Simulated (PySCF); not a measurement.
C$_{2}$H$_{4}$N, charge -1, singlet, at a GFN2-xTB geometry (in this run its highest filled SCF level lies above zero, so its values depend strongly on the basis, on diffuse functions most of all). Base run: R2SCAN/pcseg-1 run with PySCF.

The PySCF input:
```python
from pyscf import gto, scf, dft

mol = gto.Mole()
mol.atom = '''
    C     0.00053708   -0.29763305    0.73739135
    N     0.02207973    0.89812000   -0.00210434
    C    -0.01524667   -0.30069722   -0.73598944
    H    -0.91663414   -0.64909318    1.27941084
    H    -0.94380325   -0.65436763   -1.25676992
    H     0.91065294   -0.69406156    1.25992935
    H     0.88348383   -0.69933602   -1.27625141
'''
mol.basis = 'pcseg-1'
mol.charge = -1
mol.verbose = 4
mol.symmetry = True
mol.build()

mf = dft.RKS(mol)
mf.xc = 'r2scan'
mf.kernel()
mf.analyze()
```

The base run was repeated with changes; each row names its change, and settings that it needs were set with it.

```
change                              ΔE vs base (mEh)  point group used  SCF cycles
----------------------------------  ----------------  ----------------  ----------
base                                           0.000               C2v           9
irrep_nelec = A1:12 A2:4 B1:6 B2:2             595.3               C2v           9
symmetry = off                                 0.000                C1           9
irrep_nelec = A1:10 A2:2 B1:6 B2:6             576.2               C2v           9
symmetry_subgroup = Cs                         0.000                Cs           9
irrep_nelec = A1:12 A2:2 B1:8 B2:2             475.8               C2v          10
irrep_nelec = A1:12 B1:8 B2:4                  773.0               C2v          11
symmetry_subgroup = C2                         0.000                C2           9
```
